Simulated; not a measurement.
Consider the substitution at a C–Si bond: `F[SiH2]C[SiH2]Cl` + NH₃ → `NC[SiH2]F` + `[SiH3]Cl`.

Isolated molecules relaxed with PBE0-D4/def2-TZVP; ΔE leaves out vibrations. CCSD(T)/CBS adds triple-zeta CCSD(T) − MP2 to the extrapolated MP2 energy (def2 sets, frozen cores). This one scheme is used for every species. DFT in def2-TZVPP. One conformer a species, not always the lowest.

**Question.** Is it downhill or uphill in electronic energy at CCSD(T)/CBS, and by how much? (Estimate.)

**Answer.** Computed: Uphill: ΔE = +26.4 kcal/mol.

**Question.** What do these levels give: r2SCANh-D4, BHLYP-D4, ωB97M-V, PBE-QIDH, RPA@PBE/def2-TZVPP, CCSD/CBS(def2)? (Estimate.)

**Answer.** The program gave: r2SCANh-D4 26.6, BHLYP-D4 25.2, ωB97M-V 25.7, PBE-QIDH 26.2, RPA@PBE/def2-TZVPP 23.8, CCSD/CBS(def2) 25.9 kcal/mol.

Largest T1 diagnostic among the species: 0.010.

Leaving LDA and LC-ωPBE aside and taking each functional with its dispersion term where it has one, the values, not all of them listed here, spread over 2.7 kcal/mol, from BLYP-D4 to B97M-V. At CCSD(T), def2-SVP lies −6.0 kcal/mol from the extrapolated value and def2-TZVPP −0.7 kcal/mol. The D4 term adds +1.5 kcal/mol with B3LYP and +0.9 kcal/mol with PBE0; it sums over pairs of atoms, weighted by their polarisabilities, and B3LYP, whose exchange is more repulsive, gets the larger term.

B3LYP here is the variant with VWN-RPA as its local correlation; programs differ in this.

Wall-clock times of runs on species here (4 to 11 atoms): BLYP-D4/def2-TZVPP single point (4 runs), 0.46 to 2.6 s each; BHLYP-D4/def2-TZVPP single point (4 runs), 0.97 to 3.9 s each; wB97M-V/def2-TZVPP single point (4 runs), 1.9 to 15 s each; PBE0-D4/def2-TZVP vibrational analysis (4 runs), 7.5 s to 2.5 min each. They ran on 2 to 4 threads of various AMD EPYC and Arm Neoverse processors (where recorded). Some hosts were shared, and the program was a development build.
